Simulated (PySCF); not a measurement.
# C₆ coefficients of unlike pairs at UHF

Calculated with PySCF 2.14 from the dipole response of each species, C₆(A,B) = (3/π) ∫ α_A(iu) α_B(iu) du, in atomic units, from isotropic polarisabilities. For ions this is the dispersion term alone; charge-induced terms of lower order in 1/R come first.

```tsv
species	configuration	basis	relativity	α (bohr³)	C₆ (like pair)
Se⁺	[Ar] 3d10 4s2 4p3 (4S)	aug-cc-pVQZ-PP with one added diffuse shell each of s, p, d, f, g type with ECP10MDF (8s7p6d4f3g)	core potential	14.14	86.62
At	[Xe] 4f14 5d10 6s2 6p5 (2P)	aug-cc-pwCVTZ-PP with ECP60MDF (8s7p6d4f1g)	core potential	38.15	469.9
Pm⁺	[Xe] 4f5 6s1 (7H)	x2c-TZVPPall with one added diffuse shell each of s, p, d, f type (12s8p8d5f2g)	spin-free X2C	127.9	1313
Sn⁺	[Kr] 4d10 5s2 5p1 (2P)	aug-cc-pV5Z-PP with ECP28MDF (8s8p6d4f3g2h)	core potential	28.93	226.7
```

Estimate C₆ for At with Se⁺.

The integral gives 200.4. The combination rule 2 C_A C_B / (C_A α_B/α_A + C_B α_A/α_B) gives 199.6 and the geometric mean 201.7.

No spin-orbit coupling is included.

The other pairs:

```csv
pair,C₆
"Pm⁺, At",668.4
"Sn⁺, Pm⁺",481.5
"Pm⁺, Se⁺",269.0
"Sn⁺, Se⁺",137.5
"Sn⁺, At",325.3
```
